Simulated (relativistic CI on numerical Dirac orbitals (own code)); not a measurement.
Pa¹¹⁺: computed level list

Computed by Dirac-Coulomb-Breit CI, KLI orbitals optimised for each configuration, QED by a radiative potential, unscaled Slater integrals (own radial code, finite nucleus).

CI space (outside the closed core [Xe] 4f14): 5d¹⁰6s², 5d¹⁰6s6p, 5d¹⁰6s5f, 5d¹⁰6s6d, 5d¹⁰6s6f, 5d⁹6s²5f, 5d¹⁰6p6d, 5d¹⁰6s6g, 5d¹⁰5f6d, 5d¹⁰6s7s, 5d¹⁰6p², 5d⁹5f6p², 5d¹⁰5f², 5d⁹5f³, 5d¹⁰5f6p, 5d⁹5f²6p. Double excitations out of closed p, d and f shells are left out; levels of such configurations are missing from the list, as are those of other unlisted configurations, and high levels can miss mixing partners.

| No. | Configuration | Term | J | E (eV) | % | Next component (%) | Lifetime (s) |
| --- | --- | --- | --- | --- | --- | --- | --- |
| 1 | 5d¹⁰6s² | ¹S | 0 | 0.0000 | 99 | 1 5d¹⁰6p² ¹S |  |
| 2 | 5d¹⁰6s6p | ³P° | 0 | 17.0816 | 99 |  |  |
| 3 | 5d¹⁰6s6p | ³P° | 1 | 18.4997 | 80 | 19 ¹P° | 9.49e-10 |
| 4 | 5d¹⁰6s6p | ³P° | 2 | 30.2157 | 99 | 1 5d⁹5f6p² ³P° | 9.71e-05 |
| 5 | 5d¹⁰6s6p | ¹P° | 1 | 33.5539 | 78 | 20 ³P° | 3.60e-11 |
| 6 | 5d¹⁰6s5f | ³F° | 2 | 35.1804 | 99 | 1 5d⁹5f²6p ³F° | 2.68e-04 |
| 7 | 5d¹⁰6s5f | ³F° | 3 | 35.4529 | 94 | 5 ¹F° | 4.10e-04 |
| 8 | 5d¹⁰6s5f | ³F° | 4 | 36.0373 | 99 | 1 5d⁹5f²6p ³F° |  |
| 9 | 5d¹⁰6s5f | ¹F° | 3 | 37.3935 | 94 | 5 ³F° | 2.43e-03 |
| 10 | 5d¹⁰6p² | ³P | 0 | 43.2098 | 75 | 24 ¹S | 5.80e-11 |
| 11 | 5d¹⁰6p² | ¹D | 2 | 54.2608 | 60 | 30 ³P | 5.69e-11 |
| 12 | 5d¹⁰6p² | ³P | 1 | 54.2779 | 100 |  | 2.79e-11 |
| 13 | 5d¹⁰5f6p | ³G | 3 | 57.1621 | 70 | 22 ¹F | 1.81e-10 |
| 14 | 5d¹⁰5f6p | ³F | 2 | 58.1147 | 49 | 25 ¹D | 1.70e-10 |
| 15 | 5d¹⁰5f6p | ³D | 3 | 58.5779 | 46 | 34 ³F | 1.70e-10 |
| 16 | 5d¹⁰5f6p | ³G | 4 | 58.9164 | 45 | 30 ³F | 1.64e-10 |
| 17 | 5d¹⁰6s6d | ³D | 1 | 63.4532 | 98 | 2 5d¹⁰5f6p ³D | 1.24e-11 |
| 18 | 5d¹⁰6s6d | ³D | 2 | 63.8961 | 67 | 16 ¹D | 1.30e-11 |
| 19 | 5d¹⁰6p² | ³P | 2 | 65.3605 | 34 | 29 5d¹⁰6s6d ¹D | 2.83e-11 |
| 20 | 5d¹⁰6s6d | ³D | 3 | 65.6552 | 97 | 1 5d¹⁰5f6p ³F | 1.83e-11 |
| 21 | 5d¹⁰6s6d | ¹D | 2 | 69.0083 | 21 | 20 5d¹⁰5f6p ¹D | 1.82e-11 |
| 22 | 5d¹⁰5f6p | ³F | 3 | 69.5378 | 36 | 35 ¹F | 4.56e-11 |
| 23 | 5d¹⁰5f6p | ³F | 4 | 70.2227 | 51 | 46 ³G | 4.41e-11 |
| 24 | 5d¹⁰6p² | ¹S | 0 | 70.4221 | 69 | 24 ³P | 2.17e-11 |
| 25 | 5d¹⁰5f6p | ³D | 2 | 71.0421 | 67 | 22 ³F | 2.57e-11 |
| 26 | 5d¹⁰5f6p | ³G | 5 | 71.0540 | 100 |  | 4.34e-11 |
| 27 | 5d¹⁰5f6p | ³D | 3 | 71.1895 | 52 | 25 ¹F | 3.48e-11 |
| 28 | 5d¹⁰5f6p | ³D | 1 | 71.5435 | 98 | 2 5d¹⁰6s6d ³D | 2.85e-11 |
| 29 | 5d¹⁰5f6p | ¹G | 4 | 71.5726 | 61 | 17 ³F | 5.25e-11 |
| 30 | 5d¹⁰5f² | ³H | 4 | 73.2925 | 95 | 2 ¹G | 2.00e-09 |
| 31 | 5d¹⁰5f² | ¹D | 2 | 73.8500 | 32 | 27 5d¹⁰5f6p ¹D | 2.90e-11 |
| 32 | 5d¹⁰5f² | ³H | 5 | 73.9490 | 100 |  | 7.22e-06 |
| 33 | 5d¹⁰5f² | ³F | 2 | 74.3504 | 80 | 8 5d¹⁰5f6p ¹D | 7.10e-11 |
| 34 | 5d¹⁰5f² | ³H | 6 | 74.6225 | 98 | 2 ¹I | 2.02e-03 |
| 35 | 5d¹⁰5f² | ³F | 3 | 74.7205 | 98 | 2 5d¹⁰5f6p ³F | 1.50e-09 |
| 36 | 5d¹⁰5f² | ³F | 4 | 74.8708 | 67 | 26 ¹G | 9.03e-10 |
| 37 | 5d¹⁰5f² | ¹G | 4 | 75.8952 | 57 | 30 ³F | 3.58e-10 |
| 38 | 5d¹⁰5f² | ³P | 0 | 76.8103 | 97 | 3 ¹S | 2.30e-09 |
| 39 | 5d¹⁰5f² | ¹I | 6 | 76.9735 | 98 | 2 ³H | 4.82e-04 |
| 40 | 5d¹⁰5f² | ³P | 2 | 77.0462 | 75 | 14 ¹D | 1.02e-10 |
| 41 | 5d¹⁰5f² | ³P | 1 | 77.0599 | 100 |  | 3.75e-09 |
| 42 | 5d¹⁰5f² | ¹D | 2 | 78.1478 | 52 | 24 ³P | 3.95e-11 |
| 43 | 5d¹⁰6s7s | ³S | 1 | 80.5100 | 100 |  | 1.06e-11 |
| 44 | 5d¹⁰6s7s | ¹S | 0 | 81.6736 | 48 | 45 5d¹⁰5f² ¹S | 1.37e-11 |
| 45 | 5d¹⁰6s7s | ¹S | 0 | 82.7804 | 52 | 46 5d¹⁰5f² ¹S | 4.52e-11 |

Energies count from the lowest computed level; ° marks odd parity; lifetimes are radiative, by E1, M1, E2, M2, E3 decay to levels of this space only; some are left blank where a channel outside the calculation adds to the decay or the decay crosses a small, uncertain gap.

The mean weight of the leading LS term, summed over parents, in these 45 levels is 75 %, and that of the leading jj configuration (from the same eigenvectors) 83 %.

At this charge transitions that keep the count of f electrons are usually good to a few per cent. Levels and lines within the n = 5 or 6 shells can be off by up to 10 % or somewhat more, and those that change n by about 2 %, since core polarisation is missing. Levels that differ in their count of f electrons can be misplaced by several ten thousand cm⁻¹, since the correlation energy of f electrons is missing or only estimated; rates across such gaps can be off by orders of magnitude.

LS names give the leading component of a level, which can be under half, so a name can repeat, a term be missing and a line seem to break the LS rules.

Timing: the run behind this took 3.4 s of wall time on one thread of Arm Neoverse N1. The host was shared with other jobs.
